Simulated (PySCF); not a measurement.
Cost against size for one kind of job: GIAO PBE0/pcSseg-1 NMR shielding, non-relativistic, gas phase (PySCF 2.14.0, density-fitted response routines); work: shieldings, ring-centre shieldings, charges and field gradients. Hardware: one thread of an Arm Neoverse N1, no GPU (shared host). Other jobs ran on the host; a repeat could differ by tens of per cent or more. Peak memory is the resident size of the whole Python process, interpreter and libraries included.

```json
{"species (SMILES)": "F[C@@H](Cl)[C@@H]1CO1", "atoms": "10", "electrons": "56", "basis functions": "129", "SCF cycles": "13", "wall time": "20 s", "peak memory": "0.59 GiB"}
{"species (SMILES)": "FC[C@@H]1[C@H]2C[C@@H]12", "atoms": "13", "electrons": "46", "basis functions": "137", "SCF cycles": "12", "wall time": "19 s", "peak memory": "0.65 GiB"}
{"species (SMILES)": "C=C1CC(F)C1", "atoms": "13", "electrons": "46", "basis functions": "137", "SCF cycles": "14", "wall time": "24 s", "peak memory": "0.62 GiB"}
{"species (SMILES)": "C=C=CBc1ccco1", "atoms": "16", "electrons": "62", "basis functions": "188", "SCF cycles": "14", "wall time": "?", "peak memory": "?"}
{"species (SMILES)": "Bc1ccccc(=O)c1", "atoms": "16", "electrons": "62", "basis functions": "188", "SCF cycles": "16", "wall time": "59 s", "peak memory": "0.83 GiB"}
{"species (SMILES)": "BPB(Cl)C1CCC1", "atoms": "18", "electrons": "76", "basis functions": "200", "SCF cycles": "13", "wall time": "?", "peak memory": "?"}
{"species (SMILES)": "[SiH3][O][GeH]1[CH2]C=C[CH2]1", "atoms": "17", "electrons": "88", "basis functions": "200", "SCF cycles": "12", "wall time": "71 s", "peak memory": "0.84 GiB"}
{"species (SMILES)": "C=C1[CH2][GeH2][GeH2][SiH2]1", "atoms": "16", "electrons": "106", "basis functions": "207", "SCF cycles": "12", "wall time": "71 s", "peak memory": "1.1 GiB"}
{"species (SMILES)": "CB1SCC(CO)CS1", "atoms": "20", "electrons": "86", "basis functions": "222", "SCF cycles": "13", "wall time": "81 s", "peak memory": "1.1 GiB"}
{"species (SMILES)": "NC(=O)C1=C[Si@@H](N[SiH3])C=C1", "atoms": "20", "electrons": "90", "basis functions": "234", "SCF cycles": "15", "wall time": "?", "peak memory": "?"}
{"species (SMILES)": "C[C@@]([SiH3])(Cl)Cc1cccs1", "atoms": "21", "electrons": "100", "basis functions": "246", "SCF cycles": "14", "wall time": "2.0 min", "peak memory": "1.1 GiB"}
```

Task: Estimate the withheld figures.

Result: `C=C=CBc1ccco1`: 57 s, 0.83 GiB; `BPB(Cl)C1CCC1`: 67 s, 0.82 GiB; `NC(=O)C1=C[Si@@H](N[SiH3])C=C1`: 1.9 min, 0.98 GiB.

Task: With all rows, how does the wall time grow with the number of basis functions N?

Result: A straight line through log(time) against log(N) has slope 2.9 between N = 129 and 246, and the rows scatter about it by a factor of about 1.1 (standard error of the fit). This is a fit to these rows, whose iteration counts differ, not the method's formal scaling.
